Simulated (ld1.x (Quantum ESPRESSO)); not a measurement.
**Pseudopotential generation for iridium (Ir): TM, PBE, scalar-relativistic.**

Ir, norm-conserving Troullier–Martins (Kleinman–Bylander form), made with ld1.x (Quantum ESPRESSO) 7.5 (PBE, scalar-relativistic). Core [Xe] 4f14, reference 5d7 6s1.75 6p0.25. Waves: 6s (bound): rc 0.95 bohr; 6p (bound): rc 3.25 bohr; 5d (bound): rc 1.55 bohr. Local part: all-electron potential smoothed inside 1.75 bohr (lloc = -1). Core correction: a·sin(br)/r model core inside 0.70 bohr.

All-electron outer shells of the reference configuration (PBE, scalar-relativistic, ld1.x):

| shell | level (eV) | outermost node (bohr) | outermost maximum (bohr) |
| --- | --- | --- | --- |
| 4f | -62.70 | – | 0.39 |
| 5p | -55.22 | 0.54 | 1.01 |
| 5d | -7.63 | 0.59 | 1.29 |
| 6s | -6.69 | 1.17 | 2.38 |
| 6p | -1.48 | 1.39 | 3.43 |

(1) Does this generation succeed?

## Answers

(1) No. ld1.x (Quantum ESPRESSO) 7.5 stopped with "run_pseudo: Errors in PS-KS equation": the pseudo-atom solver did not find the valence states with the expected number of nodes, which is the usual sign of a ghost state. The 6s radius of 0.95 bohr lies inside the outermost node of the all-electron wave at 1.17 bohr. Before that it printed "Warning: n=1, l=0 expected 0 nodes, found 1".

The run behind this lasted 1 s of wall time on one thread (processor not recorded).
